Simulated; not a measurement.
Values are calculated unless marked as measured or tabulated.
Q: These are the eigenvalues of the occupied orbitals of an atom or ion with whole-number occupations (hartree). Code: a radial shooting solver on a logarithmic mesh with Libxc functionals. Model: Dirac Kohn-Sham, PW91, spin-unpolarised, spherical densities, point nucleus.

orbital  eigenvalue
1s1/2     -3519.628
2s1/2     -637.7004
2p1/2     -613.1671
2p3/2     -517.5671
3s1/2     -155.7935
3p1/2     -144.7060
3p3/2     -123.1543
3d3/2     -105.1506
3d5/2     -100.6206
4s1/2     -36.92171
4p1/2     -32.06119
4p3/2     -26.67824
4d3/2     -18.81441
4d5/2     -17.81112
4f5/2      -7.56381
4f7/2      -7.32511
5s1/2      -7.13978
5p1/2      -5.40443
5p3/2      -4.30707
5d3/2      -1.84485
5d5/2      -1.70080
6s1/2      -1.00867
6p1/2      -0.61330
6p3/2      -0.49103

Which element is it, and in what charge state? The configuration may be excited. Open shells, if any, fill j = l - 1/2 first.

A: Z = 85, astatine, charge +1: At+ in [Hg] 6p4. The list shows which subshells hold electrons but not how many an open one holds; the 1s level, -3519.6 hartree, gives Z - s = 83.9 by -(Z - s)^2/2, which with screening and relativity narrows Z to a few neighbours, and the depths of the outer levels then fix element, charge and occupations together.

Run time: the calculation behind this took 0.29 s of wall time on one thread (processor not recorded).
